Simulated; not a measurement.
Consider the redistribution: `CC(C)B(O)O` + `O=CS[SiH3]` → `O=CB(O)O` + `CC(C)S[SiH3]`.

Isolated molecules relaxed with PBE0-D4/def2-TZVP; ΔE leaves out vibrations. CCSD(T)/CBS is the MP2 limit (def2-TZVPP, def2-QZVPP) plus CCSD(T) − MP2 in def2-TZVPP, frozen cores. DFT in def2-TZVPP. B3LYP here is the variant with VWN-RPA as its local correlation; programs differ in this. Each species was taken in one conformer, which may not be the lowest.

Q: Is it downhill or uphill in electronic energy at CCSD(T)/CBS, and by how much? (An estimate is asked.)

A: The calculation gave: Uphill: ΔE = +0.40 eV.

Q: What do these levels give: PBE0-D4, B3LYP-D4, ωB97X-V, B2PLYP, r2SCAN, MP2/def2-TZVPP? (Best estimate.)

A: the program gave: PBE0-D4 0.49, B3LYP-D4 0.45, ωB97X-V 0.43, B2PLYP 0.46, r2SCAN 0.58, MP2/def2-TZVPP 0.44 eV.

Largest T1 diagnostic among the species: 0.017.

From PBE to PBE0 (25 % exact exchange), in def2-TZVPP and without D4, ΔE moves by −0.06 eV. In def2-TZVPP, CCSD(T) changes the Hartree–Fock value by +0.10 eV (the triples alone add +0.03 eV) and MP2 changes it by +0.12 eV.

Wall-clock times of runs on species here: PBE0-D4/def2-TZVP vibrational analysis (2 runs), 63 s to 1.9 min each. They ran on 2 threads of Arm Neoverse V1 or Intel Xeon 6975P-C. Shared hosts; development build.
